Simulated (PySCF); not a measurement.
Molfile (atoms numbered from 1):
```
C5H15NSi2
     RDKit          3D

 23 22  0  0  0  0  0  0  0  0999 V2000
    3.3843    1.1976   -0.1677 C   0  0  0  0  0  0  0  0  0  0  0  0
    2.3775    0.2153   -0.6640 C   0  0  0  0  0  0  0  0  0  0  0  0
    1.9734   -0.8763   -0.0018 C   0  0  0  0  0  0  0  0  0  0  0  0
    0.9025   -1.8151   -0.4536 C   0  0  0  0  0  0  0  0  0  0  0  0
   -0.6892   -1.4582    0.5272 Si  0  0  0  0  0  4  0  0  0  0  0  0
   -1.1341    0.8410    0.3127 Si  0  0  0  0  0  4  0  0  0  0  0  0
   -2.7464    1.2124    0.8430 N   0  0  0  0  0  0  0  0  0  0  0  0
   -3.9437    0.5677    0.3625 C   0  0  0  0  0  0  0  0  0  0  0  0
    3.7850    0.9055    0.8144 H   0  0  0  0  0  0  0  0  0  0  0  0
    4.2307    1.2970   -0.8679 H   0  0  0  0  0  0  0  0  0  0  0  0
    2.9412    2.2032   -0.0678 H   0  0  0  0  0  0  0  0  0  0  0  0
    1.9346    0.4217   -1.6479 H   0  0  0  0  0  0  0  0  0  0  0  0
    2.4127   -1.0781    0.9849 H   0  0  0  0  0  0  0  0  0  0  0  0
    1.1907   -2.8689   -0.3022 H   0  0  0  0  0  0  0  0  0  0  0  0
    0.6839   -1.6805   -1.5258 H   0  0  0  0  0  0  0  0  0  0  0  0
   -0.4746   -1.8048    1.9697 H   0  0  0  0  0  0  0  0  0  0  0  0
   -1.8183   -2.3109    0.0267 H   0  0  0  0  0  0  0  0  0  0  0  0
   -0.8269    1.2145   -1.1181 H   0  0  0  0  0  0  0  0  0  0  0  0
   -0.2144    1.6456    1.1747 H   0  0  0  0  0  0  0  0  0  0  0  0
   -2.9032    2.1537    1.1862 H   0  0  0  0  0  0  0  0  0  0  0  0
   -4.3681    1.0208   -0.5555 H   0  0  0  0  0  0  0  0  0  0  0  0
   -4.7368    0.5686    1.1297 H   0  0  0  0  0  0  0  0  0  0  0  0
   -3.7336   -0.4883    0.1283 H   0  0  0  0  0  0  0  0  0  0  0  0
  1  2  1  0
  2  3  2  0
  3  4  1  0
  4  5  1  0
  5  6  1  0
  6  7  1  0
  7  8  1  0
  1  9  1  0
  1 10  1  0
  1 11  1  0
  2 12  1  0
  3 13  1  0
  4 14  1  0
  4 15  1  0
  5 16  1  0
  5 17  1  0
  6 18  1  0
  6 19  1  0
  7 20  1  0
  8 21  1  0
  8 22  1  0
  8 23  1  0
M  END
```

Geometry: PBE0-D3(BJ)/def2-SVP; GIAO absolute shieldings from PySCF, gas phase, non-relativistic, averaged over equivalent atoms.

At PBE0/pcSseg-1 (225 basis functions, 22 s wall time on 1 thread of an AMD EPYC 9R45 96-Core, shared host):
```tsv
atoms	σ (ppm)
C3	48.1
C2	52.2
C8	151.4
C1	163.6
C4	168.3
Si6	394.9
Si5	430.1
N7	261.2
H13	25.72
H12	25.80
H18/H19	26.49
H16/H17	27.28
H21/H22/H23	28.69
H14/H15	29.60
H9/H10/H11	29.62
H20	31.83
```

Predict the values at wB97X-D/pcSseg-1 on the same geometry.

Answers


```csv
atoms,σ at wB97X-D/pcSseg-1,change
C3,47.3,-0.8
C2,51.6,-0.6
C8,151.6,+0.2
C1,164.0,+0.4
C4,169.7,+1.4
Si6,396.2,+1.3
Si5,428.8,-1.3
N7,262.7,+1.5
H13,25.84,+0.12
H12,25.93,+0.13
H18/H19,26.72,+0.23
H16/H17,27.45,+0.17
H21/H22/H23,28.83,+0.14
H14/H15,29.84,+0.24
H9/H10/H11,29.76,+0.14
H20,31.97,+0.14
```

The largest change is at N7 (nitrogen bonded to C, Si, H). Cost: 225 basis functions, 29 s wall time on 1 thread of an AMD EPYC 9R45 96-Core, shared host. The order of the carbon signals is the same at both levels.
